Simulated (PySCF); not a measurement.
SMILES F[C]F (CF₂), triplet (an excited state: the ground state is a singlet), PBE0/def2-SVP optimised geometry.

```
3

F      0.98    -0.57     0.00
C     -0.33    -0.57     0.00
F     -0.98     0.57     0.00
```

Density from PySCF with unrestricted PBE0/def2-TZVP at that geometry.

Minimum of the electron density along straight lines between bonded atoms, close to the bond critical point (lines longer than 1.1 times the sum of covalent radii, or with two minima, are not listed):

```json
[
 {"bond": "F1–C2", "length / Å": "1.306", "ρ at the minimum / e bohr⁻³": "0.286", "∇²ρ there / e bohr⁻⁵": "0.29", "position (fraction from the first atom)": "0.67"},
 {"bond": "C2–F3", "length / Å": "1.306", "ρ at the minimum / e bohr⁻³": "0.286", "∇²ρ there / e bohr⁻⁵": "0.29", "position (fraction from the first atom)": "0.33"}
]
```
